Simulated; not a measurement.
A geometry optimisation was started from the structure below. [C4H11Ge]+ (intended: bonds 3 C–C, 1 C–Ge, 8 C–H, 3 Ge–H), all coordinates scaled by 0.88.

```xyz
16

C     -0.9226     1.2361     0.0610
C     -0.5529     0.0053    -0.0564
C     -0.9988    -0.8572     0.7975
C      0.2093    -0.3400    -0.9586
Ge     1.8783    -0.1243    -0.1493
H     -1.8211     1.3154    -0.2737
H     -0.3772     1.8338    -0.4523
H     -0.9550     1.5177     0.9770
H     -0.4294    -1.6252     0.8704
H     -1.8498    -1.1783     0.4814
H     -1.1533    -0.4711     1.6606
H      0.2112    -1.2712    -1.1840
H      0.2640     0.2417    -1.7171
H      1.9156    -1.0467     0.7885
H      2.6766    -0.3395    -1.1726
H      1.9050     1.1033     0.3277
```
Charge +1, spin multiplicity 1.

**Question.** Does this structure survive relaxation with PBE0/def2-TZVP, restricted, and what comes out?

**Answer.** After 18 energy evaluations the energy has fallen by 181.4 kcal/mol and the intended bonds are there. The end point (Cs): minimum.

Final geometry:
```xyz
16

C     -1.0450     1.3871     0.0652
C     -0.6064    -0.0121    -0.0931
C     -1.1225    -1.0119     0.8604
C      0.2535    -0.3817    -1.1234
Ge     2.0994    -0.1031    -0.1146
H     -2.1200     1.4161    -0.1606
H     -0.5373     2.0789    -0.6043
H     -0.9568     1.7199     1.1028
H     -0.6602    -1.9915     0.7538
H     -2.1988    -1.1174     0.6645
H     -1.0473    -0.6597     1.8925
H      0.3208    -1.4397    -1.3721
H      0.3756     0.3113    -1.9545
H      2.0687    -1.0550     1.0766
H      3.0282    -0.5166    -1.2503
H      2.1481     1.3752     0.2572
```

Bonds are judged by distance (1.2 times the sum of covalent radii, 1.32 for bridging hydrogen, 1.5 where pieces are held stiffly; atoms across a flat four-ring of two O, N, S or halogen bridges, and doubly bridged s-block atoms, are not joined).
